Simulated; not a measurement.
`N[SiH](Cl)O[SiH3]` + HCl → `[SiH3]O[SiH](Cl)Cl` + NH₃ at 298.15 K and 1 bar (ligand exchange at the Si–N bond).

Computed with an electronic-structure code on PBE0-D4/def2-TZVP structures; ΔE is electronic, products minus reactants. CCSD(T)/CBS is the MP2 limit (def2-TZVPP, def2-QZVPP) plus CCSD(T) − MP2 in def2-TZVPP, frozen cores. This one scheme is used for every species. One conformer a species, not always the lowest.

```csv
species,CCSD(T)/CBS energy (Eh),H − E (kJ/mol),S (J/(mol·K))
`N[SiH](Cl)O[SiH3]`,-1171.60384,201.3,392.4
HCl,-460.38127,26.6,186.8
`[SiH3]O[SiH](Cl)Cl`,-1575.48976,135.5,396.0
NH₃,-56.50880,100.5,192.4
```

H − E and S are ideal-gas, rigid-rotor, harmonic terms from PBE0-D4/def2-TZVP, for one conformer and one mirror image of each species. 1 Eh = 2625.50 kJ/mol, R = 8.31446 J/(mol·K).

By hand: ΔE, ΔH, ΔS and ΔG.

ΔE = (-1575.48976) + (-56.50880) − (-1171.60384) − (-460.38127) = -0.01345 Eh = -35.3 kJ/mol. Δ(H − E) = 135.5 + 100.5 − 201.3 − 26.6 = 8.1, so ΔH = -27.2 kJ/mol. ΔS = 396.0 + 192.4 − 392.4 − 186.8 = 9.2 J/(mol·K). ΔG = -27.2 − 298.15 × (9.2)/1000 = -29.9 kJ/mol.

By hand: the equilibrium constant, and the temperature at which ΔG would vanish if ΔH and ΔS stayed fixed.

log₁₀ K = −ΔG/(RT ln 10) = 5.2. ΔH and −TΔS have one sign here, so there is no such temperature.

The number of gas molecules stays the same, so ΔS is small and ΔH decides. A doubt of 5 kJ/mol in ΔE shifts log₁₀ K by 0.9 here. Other conformers and mirror images would add mixing entropy, several J/(mol·K) or more a flexible species. Modes under 60 cm⁻¹, often nearly free rotors, make the harmonic entropy too high. These are equilibria of isolated gas molecules and say nothing of rates. Largest T1 diagnostic: 0.010 (customary marks: 0.02 for closed shells, 0.045 for open ones).

ΔS is within the doubt of such terms, so its sign, and with it that verdict, could turn.

Wall-clock times of runs on species here (2 to 11 atoms): PBE0-D4/def2-TZVPP single point (4 runs), 0.2 to 2.7 s each on 2 to 4 threads, plus one NVIDIA H100 GPU for one of the runs; PBE0-D4/def2-TZVP vibrational analysis (4 runs), 1.5 to 99 s each on 2 to 4 threads, plus one NVIDIA H100 GPU for one of the runs. The processor was AMD EPYC 7R13 (where recorded). Some hosts and some GPUs were shared, so the times are rough. The program was a development build.
